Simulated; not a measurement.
Results of a calculation; reference values are marked as such.
Excited configurations of Np XXXIV: one electron is placed in a higher orbital outside [Kr] 4d10 4f13. The ground configuration is [Kr] 4d10 4f14. Code: a radial shooting solver on a logarithmic mesh with Libxc functionals. Model: Dirac Kohn-Sham, BLYP, spin-unpolarised, spherical densities, finite nucleus; open shells fill j = l - 1/2 first; Fermi nuclear charge, rms radius 5.7436 fm. Excitation = E - E(ground); binding = E(ion) - E, where the ion is the core of charge +34; n* = 34/sqrt(2 binding) in atomic units. These energies are relativistic, and a one-electron ion of charge +34 with no core already has n* below n in this formula (Dirac formula, point nucleus: 5d3/2 4.989, 5f5/2 4.994, 6s1/2 5.973, 6p1/2 5.973, 7s1/2 6.972, 7d3/2 6.988, 7f5/2 6.993). The quantum defect is therefore taken as that value minus n*, so that it holds no relativistic shift of the bare ion.

5d3/2: excitation (eV) 422.13; binding (eV) 938.73; quantum defect 0.896; eigenvalue (eV) -921.63
5f5/2: excitation (eV) 573.15; binding (eV) 787.70; quantum defect 0.526; eigenvalue (eV) -771.52
6s1/2: excitation (eV) 629.38; binding (eV) 731.48; quantum defect 1.336; eigenvalue (eV) -720.47
6p1/2: excitation (eV) 664.26; binding (eV) 696.60; quantum defect 1.221; eigenvalue (eV) -685.95
7s1/2: excitation (eV) 867.31; binding (eV) 493.54; quantum defect 1.327; eigenvalue (eV) -486.60
7d3/2: excitation (eV) 942.34; binding (eV) 418.52; quantum defect 0.858; eigenvalue (eV) -412.16
7f5/2: excitation (eV) 986.63; binding (eV) 374.23; quantum defect 0.510; eigenvalue (eV) -368.18

The Delta-SCF ionisation energy is 1360.9 eV (NIST Atomic Spectra Database: 1280 eV, theoretical). Self-interaction in the functional shifts the binding energies and quantum defects, so they are the method's values and not measured ones. Spin polarisation and multiplet splitting are left out, so open shells lie too high by an amount that depends on their filling.

Beside tabulated values, note that spin-unpolarised runs miss the spin-polarisation part of the exchange energy of open shells.

Timing: 9 timed runs behind this needed 0.09 to 0.15 s of wall time each (median 0.1 s), on one thread (processor not recorded).
